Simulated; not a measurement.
Kinetic energies: the exact non-interacting value of the Kohn-Sham orbitals and orbital-free approximations, as 100 (|E| - |E exact|)/|E exact|, negative where the magnitude is too small. Species: Sc3+ [Ar]; Yb [Xe] 4f14 6s2; Bh [Rn] 5f14 6d5 7s2; O4+ [He] 2s2. Method: non-relativistic Kohn-Sham, LDA (Slater exchange, Perdew-Wang correlation), spin-polarised, spherical densities, point nucleus; computed with a radial shooting solver on a logarithmic mesh with Libxc functionals. Every spin shell is full or empty, so the densities are truly spherical. Functionals are evaluated on that one density, not self-consistently.

functional          Sc3+       Yb       Bh      O4+
exact (hartree)  755.930  13382.8  36718.8  67.6021
Thomas-Fermi       -6.91    -4.89    -4.19   -10.70
von Weizsacker    -44.09   -62.95   -67.93   -10.74
TF + vW           +49.01   +32.16   +27.88   +78.55
TF + vW/9          -0.69    -0.78    -0.63    -0.79
TF + vW/5          +4.28    +2.52    +2.22    +7.15
LC94               +0.04    -0.06    +0.04    -0.75
APBEK              +0.15    -0.02    +0.05    -0.72
revAPBEK           +0.46    +0.12    +0.17    +0.05
Perdew 92          -0.68    -0.77    -0.62    -0.77
Thakkar            -0.27    -0.81    -0.85    -0.56
Pearson            -1.41    -0.95    -0.75    -4.84
LKT               +27.44   +16.67   +14.26   +50.49
PG1               +22.01   +13.00   +11.09   +43.28
DePristo-Kress     -0.01    -0.26    -0.20    -2.06

Timing: 4 timed runs behind this needed 0.12 to 0.48 s of wall time each, on one thread (processor not recorded).
